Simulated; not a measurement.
The numbers below are computed, except where a source is named.
Yb IV, configuration [Xe] 4f13. Code: a radial shooting solver on a logarithmic mesh with Libxc functionals. Model: Dirac Kohn-Sham, PBE, spin-unpolarised, spherical densities, point nucleus; open shells fill j = l - 1/2 first.

Normalised radial functions P(r) = r R(r) (large component), r in bohr:

```
   r/bohr * 4d5/2, o 5s1/2, + 5p1/2 (the largest magnitude, 1.48, reaches the edge; | marks zero, & curves that meet)
 0.001896                             & o
 0.002172                             & o
 0.002508                             & o
 0.002874                             & o
 0.003292                             & o
 0.003802                             & o
 0.004356                             &  o
 0.005031                             *+ o
 0.005764                             *+ o
 0.006604                             *+ o
 0.007626                             *+ o
 0.008737                             *+ o
  0.01009                             *+ o
  0.01156                             * +o
  0.01324                             * +o
   0.0153                             * &
  0.01752                             |*o+
  0.02024                             |& +
  0.02319                             o* +
  0.02657                            o|*  +
  0.03068                           o | * +
  0.03515                          o  |  *+
  0.04059                         o   |   &
  0.04651                        o    |   +*
  0.05328                        o    |   + *
  0.06154                        o    |  +    *
   0.0705                         o   |+        *
  0.08077                           o +           *
  0.09328                           + o            *
   0.1069                         +   | o            *
   0.1234                        +    |    o          *
   0.1414                       +     |      o       *
    0.162                       +     |      o     *
   0.1871                        +    |     o   *
   0.2143                           + |   o*
   0.2475                           * o+
   0.2836                    *   o    |    +
   0.3249             *       o       |       +
   0.3753       *           o         |        +
   0.4299   *               o         |        +
   0.4965  *                    o     |     +
   0.5688   *                        o| +
   0.6517      *                  +   |     o
   0.7527           *       +         |           o
   0.8623               &             |                o
   0.9959            +       *        |                   o
    1.141           +           *     |                  o
    1.307           +              *  |                o
     1.51              +            * |             o
     1.73                 +          *|         o
    1.997                    +        *      o
    2.288                       +     *   o
    2.622                         +   * o
    3.028                           + *o
    3.469                            +&
    4.006                             &
     4.59                             &
```

4d5/2: eigenvalue -207.68 eV, 1 radial node at r = 0.238 bohr, <r> = 0.564 bohr, 90 % of the charge inside 0.847 bohr. 5s1/2: eigenvalue -85.605 eV, 4 radial nodes at r = 0.0236, 0.0940, 0.245, 0.578 bohr, <r> = 1.19 bohr, 90 % of the charge inside 1.71 bohr. 5p1/2: eigenvalue -61.811 eV, 3 radial nodes at r = 0.0796, 0.236, 0.594 bohr, <r> = 1.32 bohr, 90 % of the charge inside 1.93 bohr.

Timing: the run behind this took 0.22 s on one thread (processor not recorded).
